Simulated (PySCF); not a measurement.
Positional isomers: styrene silyl+mercapto. All species are isolated molecules in the gas phase. One relaxed conformer stands for each flexible species; it need not be the lowest. Strings in code marks are SMILES.

Quantity: electronic energy of isomers of C8H10SSi relative to `C=C(S)c1cccc([SiH3])c1` (C–C–S–H torsion 11°, S–C–C–C torsion 39°), in kcal/mol.

Case: `C=C(S)c1ccc([SiH3])cc1` (C–C–S–H torsion -11°, S–C–C–C torsion -38°). Geometry of `c1cc(C(=C)S)ccc1[SiH3]` (neutral, multiplicity 1, Å):

```xyz
20

C     -3.1766     0.8597    -0.8481
C     -2.4661     0.3349     0.1661
S     -3.1870    -0.1640     1.7216
C     -1.0007     0.1011     0.0861
C     -0.1618     0.3015     1.1953
C      1.2152     0.0991     1.0936
C      1.8064    -0.3146    -0.1124
Si     3.6656    -0.5646    -0.2530
C      0.9584    -0.5252    -1.2161
C     -0.4168    -0.3268    -1.1205
H     -2.6725     1.1931    -1.7575
H     -4.2590     0.9931    -0.7941
H     -4.3986     0.4015     1.5202
H     -0.5931     0.6327     2.1420
H      1.8378     0.2686     1.9765
H      4.3083     0.5673    -0.9862
H      3.9641    -1.8207    -1.0015
H      4.2584    -0.6433     1.1131
H      1.3745    -0.8665    -2.1687
H     -1.0565    -0.5268    -1.9823
```

### Question
What electronic energy of isomers of C8H10SSi relative to `C=C(S)c1cccc([SiH3])c1` (C–C–S–H torsion 11°, S–C–C–C torsion 39°) does B3LYP/6-31G* // B3LYP-D3(BJ)/def2-SVP (PySCF) give?

### Answer
-0.12 kcal/mol.
